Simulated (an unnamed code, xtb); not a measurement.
Molecule: CF2, charge 0, multiplicity 3. SMILES: F[C]F

Atoms: F1, C2, F3. Bonds: F1-C2, C2-F3.

Optimised bond lengths (Å) and angles (degrees) at several levels: GFN-FF with xtb; GFN2-xTB with xtb; PBE/def2-TZVP with the unnamed code; B3LYP-D3(BJ)/def2-TZVP with the unnamed code; MP2/def2-TZVP with the unnamed code.

```
coordinate  GFN-FF  GFN2-xTB  PBE/def2-TZVP  B3LYP-D3(BJ)/def2-TZVP  MP2/def2-TZVP
----------  ------  --------  -------------  ----------------------  -------------
F1-C2        1.266     1.320          1.326                     [?]          1.315
C2-F3        1.266     1.320          1.326                     [?]          1.315
F1-C2-F3     147.0     118.3          119.8                     [?]          119.2
```

Problem. What belongs in the gaps?

Solution. 
- F1-C2, B3LYP-D3(BJ)/def2-TZVP: 1.318
- C2-F3, B3LYP-D3(BJ)/def2-TZVP: 1.318
- F1-C2-F3, B3LYP-D3(BJ)/def2-TZVP: 119.6
